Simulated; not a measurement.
Start from `CNCS` and change one atom or group to get `BNCS`.

PBE0-D4/def2-TZVP geometries, multiplicity 1. Each molecule was computed in one conformer, which needn't be the lowest.

| property | `CNCS` |
| --- | --- |
| HOMO–LUMO gap (B3LYP/def2-TZVPP) / eV | 6.55 |
| LUMO energy (ωB97M-V/def2-TZVPP) / eV | 2.18 |
| size of the dipole moment (PBE/def2-TZVPP) / D | 2.15 |
| HOMO energy (B3LYP/def2-TZVPP) / eV | -6.41 |
| ideal-gas entropy at 298 K and 1 bar (rigid rotor, harmonic PBE0-D4/def2-TZVP) / J/(mol·K) | 319 |
| HOMO–LUMO gap (ωB97M-V/def2-TZVPP) / eV | 11.09 |

Q: What does the change do to each property? (Best estimate.)

A: The calculation gave: 
```json
{"property": "HOMO–LUMO gap (B3LYP/def2-TZVPP) / eV", "`BNCS`": "6.53", "shift": "-0.02"}
{"property": "LUMO energy (ωB97M-V/def2-TZVPP) / eV", "`BNCS`": "1.67", "shift": "-0.51"}
{"property": "size of the dipole moment (PBE/def2-TZVPP) / D", "`BNCS`": "2.18", "shift": "0.03"}
{"property": "HOMO energy (B3LYP/def2-TZVPP) / eV", "`BNCS`": "-6.94", "shift": "-0.53"}
{"property": "ideal-gas entropy at 298 K and 1 bar (rigid rotor, harmonic PBE0-D4/def2-TZVP) / J/(mol·K)", "`BNCS`": "311", "shift": "-8"}
{"property": "HOMO–LUMO gap (ωB97M-V/def2-TZVPP) / eV", "`BNCS`": "11.11", "shift": "0.02"}
```

With PBE0 the HOMO falls by 0.56 eV and the LUMO falls by 0.61 eV, so the gap narrows by about 0.05 eV. PBE moves the HOMO by -0.70 eV and ωB97M-V by -0.51 eV. The zero-point energy changes by -40.9 kJ/mol with -3 modes. Dipoles are sizes alone; their direction can turn.

B3LYP here is the variant with VWN-RPA as its local correlation; programs differ in this.

Positive LUMOs are unbound, so they and the gaps depend on the basis.

Wall times of runs on species here (10 to 11 atoms): PBE0-D4/def2-TZVPP single point (2 runs), 3.3 to 4.1 s each; B97M-V/def2-TZVPP single point (2 runs), 9.5 to 13 s each; wB97M-V/def2-TZVPP single point (2 runs), 12 to 15 s each; PBE0-D4/def2-TZVP relaxation (2 runs), 28 to 46 s each; PBE0-D4/def2-TZVP vibrational analysis (2 runs), 2.5 to 2.9 min each. They ran on 2 threads of AMD EPYC 7B13 or Intel Xeon Platinum 8375C. The hosts were shared with other jobs. The program was a development build.
